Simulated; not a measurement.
Er4+, 64 electrons, occupied as [Xe] 4f10. Calculated with a radial shooting solver on a logarithmic mesh with Libxc functionals: Dirac Kohn-Sham, BLYP, spin-unpolarised, spherical densities, point nucleus; open shells are shared between the two j in proportion to 2j + 1.

Unscreened Slater integrals over Kohn-Sham orbitals (cm^-1). Large and small components are both included. Empty in this configuration: 5d3/2.

integral,value
"F0(4f7/2,4f7/2)",277500
"F2(4f7/2,4f7/2)",132100
"F4(4f7/2,4f7/2)",82907
"F6(4f7/2,4f7/2)",59652
"F0(4f7/2,4f5/2)",279310
"F2(4f7/2,4f5/2)",133000
"F4(4f7/2,4f5/2)",83486
"G2(4f7/2,4f5/2)",132630
"G4(4f7/2,4f5/2)",83263
"G6(4f7/2,4f5/2)",59914
"F0(4f7/2,5p3/2)",169190
"F2(4f7/2,5p3/2)",56455
"G2(4f7/2,5p3/2)",27171
"G4(4f7/2,5p3/2)",21470
"F0(4f7/2,5p1/2)",178230
"G4(4f7/2,5p1/2)",25089
"F0(4f7/2,5d3/2)",133590
"F2(4f7/2,5d3/2)",34781
"G3(4f7/2,5d3/2)",13097
"G5(4f7/2,5d3/2)",10070
"F0(4f5/2,4f5/2)",281150
"F2(4f5/2,4f5/2)",133940
"F4(4f5/2,4f5/2)",84089
"F0(4f5/2,5p3/2)",169590
"F2(4f5/2,5p3/2)",55978
"G2(4f5/2,5p3/2)",26492
"G4(4f5/2,5p3/2)",21015
"F0(4f5/2,5p1/2)",178690
"G2(4f5/2,5p1/2)",31528
"F0(4f5/2,5d3/2)",133800
"F2(4f5/2,5d3/2)",34368
"G1(4f5/2,5d3/2)",15199
"G3(4f5/2,5d3/2)",12761
"F0(5p3/2,5p3/2)",139940
"F2(5p3/2,5p3/2)",75767
"F0(5p3/2,5p1/2)",144200
"G2(5p3/2,5p1/2)",77031
"F0(5p3/2,5d3/2)",118770
"F2(5p3/2,5d3/2)",59874
"G1(5p3/2,5d3/2)",72520
"G3(5p3/2,5d3/2)",44999
"F0(5p1/2,5p1/2)",149030
"F0(5p1/2,5d3/2)",121070
"G1(5p1/2,5d3/2)",68219
"F0(5d3/2,5d3/2)",105690
"F2(5d3/2,5d3/2)",56035

Time and hardware: the calculation behind this took 0.2 s of wall time on one thread (processor not recorded).
